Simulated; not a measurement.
A structure relaxed at PBE0-D4/def2-TZVP, charge 0, multiplicity 1:

```xyz
11

C    -0.7376    1.7939    0.3744
N     0.1112    1.1357   -0.5966
C     0.3520   -0.0836   -0.4182
N     0.0443   -1.0883    0.4910
Si    1.0158   -1.7446   -0.7702
H    -1.7865    1.7482    0.0587
H    -0.6698    1.3658    1.3845
H    -0.4648    2.8490    0.4351
H    -0.6375   -1.1337    1.2314
H     0.3879   -2.6479   -1.7636
H     2.3851   -2.1942   -0.4264
```

**Question.** Give its formula and SMILES.

**Answer.** C2H6N2Si, `C/N=C1\N[SiH2]1`.

**Question.** Summarise the bond lengths by kind.

**Answer.** 3 × C–N 1.256 to 1.448 Å; 3 × C–H 1.092 to 1.099 Å; 1 × C–Si 1.823 Å; 1 × N–Si 1.722 Å; 1 × H–N 1.008 Å; 2 × H–Si 1.482 Å.

All numbers were calculated with an electronic-structure code.

Wall-clock time of a run on this molecule (11 atoms): PBE0-D4/def2-TZVP relaxation, 60 s. It ran on 4 threads of Arm Neoverse V2. The host was shared, so the time is rough. The program was a development build.
